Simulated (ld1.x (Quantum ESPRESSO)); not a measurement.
# Transferability test, TM potential for californium (Cf)

ld1.x (Quantum ESPRESSO) 7.5 input, shortened:

```
&input
   title='Cf', zed=98., rel=1, dft='WC', iswitch=3,
   config='[Rn] 5f9 6d1 7s2 7p0'
 /
 &inputp
   pseudotype=2, tm=.true., lloc=2,
   nlcc=.true., rcore=1.50
 /
3
6S  1  0   2.00   0.00  1.65  1.65  0.0
6P  2  1   6.00   0.00  2.00  2.00  0.0
6D  3  2   1.00   0.00  2.95  2.95  0.0
 &test
   configts(1)='6s2 6p6 6d1 7s2 7p0'
 /
```

Occupied shells without a wave of their own: 7s. They enter only through the test configuration that unscreens the potential, and ld1.x also counts them in the model core charge.

Energies are relative to the spin-unpolarised reference configuration 6s2 6p6 6d1 7s2 7p0; without spin polarisation the order of configurations can differ from experiment. Not all tests gave a result: 1 of 7 tests not solved or not reliable. Left out of the table: 6s1 6p6 6d1 7s2 7p0 (solver errors, printed error -39.3 eV).

ld1.x takes every shell without a wave as core, so the model core holds the 7s electrons as well and exchange and correlation see them twice. This cancels in the reference configuration, but the file is broken for other ones, and its errors say nothing about a proper core correction.

```json
{"valence configuration": "6s2 6p6 6d1 7s1 7p0", "charge": "+1", "ΔE all-electron (eV)": "7.398", "error AE − PS (meV)": "-1925"}
{"valence configuration": "6s2 6p6 6d1 7s0 7p0", "charge": "+2", "ΔE all-electron (eV)": "20.527", "error AE − PS (meV)": "-5492"}
{"valence configuration": "6s2 6p6 6d0 7s0 7p0", "charge": "+3", "ΔE all-electron (eV)": "39.376", "error AE − PS (meV)": "-7788"}
{"valence configuration": "6s2 6p6 6d0 7s2 7p1", "charge": "0", "ΔE all-electron (eV)": "1.234", "error AE − PS (meV)": "+28"}
{"valence configuration": "6s2 6p6 6d1 7s0 7p2", "charge": "0", "ΔE all-electron (eV)": "7.847", "error AE − PS (meV)": "-3731"}
{"valence configuration": "6s2 6p6 6d1 7s1 7p1", "charge": "0", "ΔE all-electron (eV)": "3.814", "error AE − PS (meV)": "-1549"}
```

These tests converged, but a pseudo level misses the all-electron one widely, so the file describes the atom poorly there or has found another state: 6s2 6p6 6d1 7s1 7p0: 7s by 2.6 eV; 6s2 6p6 6d1 7s0 7p0: 6d by 2.0 eV; 6s2 6p6 6d0 7s0 7p0: empty 7s by 6.2 eV (a node warning on the way); 6s2 6p6 6d0 7s2 7p1: 7s by 1.6 eV; 6s2 6p6 6d1 7s1 7p1: 7s by 1.9 eV.

The potential misses its own reference levels by up to 1.3 eV, so it is not fit for use.

Run time: the run behind this took 7.9 s of wall time on one thread (processor not recorded).
